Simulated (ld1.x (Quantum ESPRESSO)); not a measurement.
# Pseudopotential generation for platinum: ultrasoft, PBEsol, scalar-relativistic.

| Property | Result |
| --- | --- |
| Element | platinum |
| Generator | ld1.x (Quantum ESPRESSO) 7.5 |
| Type | ultrasoft |
| Functional | PBEsol |
| Relativity | scalar-relativistic |
| Frozen core | [Xe] |
| Valence charge | 24 |
| Reference configuration | 4f14 5d8 6s0 6p0 (charge +2) |
| Partial waves | 6s (bound, empty): rcut 1.50, rcutus 2.05 bohr; 6s channel at -0.5 Ry: rcut 1.50, rcutus 2.05 bohr; 6p (bound, empty): rcut 1.90, rcutus 2.60 bohr; 6p channel at -0.45 Ry: rcut 1.90, rcutus 2.60 bohr; 5d (bound): rcut 1.60, rcutus 1.90 bohr; 5d channel at 0.05 Ry: rcut 1.60, rcutus 1.90 bohr; 4f (bound): rcut 0.70, rcutus 1.00 bohr; 4f channel at -2.05 Ry: rcut 0.70, rcutus 1.00 bohr |
| Local potential | all-electron potential smoothed inside 2.60 bohr (lloc = -1) |
| Core correction | none |
| Augmentation charge | PSQ, radius 0.60 bohr |

All-electron outer shells of the reference configuration (PBEsol, scalar-relativistic, ld1.x):

```csv
shell,level (eV),outermost node (bohr),outermost maximum (bohr)
5s,-122.83,0.49,0.87
4f,-91.16,–,0.38
5p,-76.87,0.53,0.98
5d,-25.91,0.57,1.24
6s,-22.13,1.13,2.18
6p,-14.23,1.33,2.73
```

Q: Is a potential produced?

A: No. ld1.x (Quantum ESPRESSO) 7.5 stopped with "find_q: too many iterations": no Bessel wave vectors were found that match the logarithmic derivative at the chosen radius.

The calculation behind this lasted 0.19 s of wall time on one thread (processor not recorded).
